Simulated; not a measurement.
`C[O][InH][CH2]F` + H–F → `F[CH2][InH][F]` + CH₃OH at 400 K and 1 bar (ligand exchange at the In–O bond).

Calculated with an electronic-structure code (gas phase, PBE0-D4/def2-TZVP geometries, no zero-point term in ΔE). CCSD(T)/CBS adds triple-zeta CCSD(T) − MP2 to the extrapolated MP2 energy (def2 sets, frozen cores). This one scheme is used for every species. Elements past krypton have def2 core potentials. For In outer-core shells are correlated without core-valence functions, which leaves a few kJ/mol of doubt a bond. Each species was taken in one conformer, which may not be the lowest.

```
          species  CCSD(T)/CBS energy (Eh)  H − E (kJ/mol)  S (J/(mol·K))
`C[O][InH][CH2]F`               -444.45605           236.5          436.1
              H–F               -100.39570            36.5          182.2
 `F[CH2][InH][F]`               -429.25055           123.9          368.7
            CH₃OH               -115.61712           151.2          252.6
```

H − E and S are ideal-gas, rigid-rotor, harmonic terms from PBE0-D4/def2-TZVP, for one conformer and one mirror image of each species. 1 Eh = 2625.50 kJ/mol, R = 8.31446 J/(mol·K).

**Question.** By hand: ΔE, ΔH, ΔS and ΔG.

**Answer.** ΔE = (-429.25055) + (-115.61712) − (-444.45605) − (-100.39570) = -0.01592 Eh = -41.8 kJ/mol. Δ(H − E) = 123.9 + 151.2 − 236.5 − 36.5 = 2.1, so ΔH = -39.7 kJ/mol. ΔS = 368.7 + 252.6 − 436.1 − 182.2 = 3.0 J/(mol·K). ΔG = -39.7 − 400 × (3.0)/1000 = -40.9 kJ/mol.

**Question.** By hand: the equilibrium constant, and the temperature at which ΔG would vanish if ΔH and ΔS stayed fixed.

**Answer.** log₁₀ K = −ΔG/(RT ln 10) = 5.3. ΔH and −TΔS have one sign here, so there is no such temperature. One of them is within its doubt of zero, so this could turn.

The number of gas molecules stays the same, so ΔS is small and ΔH decides. A doubt of 5 kJ/mol in ΔE shifts log₁₀ K by 0.7 here. Other conformers and mirror images would add mixing entropy, several J/(mol·K) or more a flexible species. Modes under 60 cm⁻¹, often nearly free rotors, make the harmonic entropy too high. These are equilibria of isolated gas molecules and say nothing of rates. Largest T1 diagnostic: 0.016 (customary marks: 0.02 for closed shells, 0.045 for open ones).

Wall times of runs on species here (2 to 11 atoms): PBE0-D4/def2-TZVP relaxation (4 runs), 0.76 to 38 s each; PBE0-D4/def2-TZVP vibrational analysis (4 runs), 1.2 s to 2.3 min each. They ran on 2 to 4 threads of Arm Neoverse V2 or Intel Xeon Platinum 8581C (where recorded). Some hosts were shared with other jobs. The program was a development build.
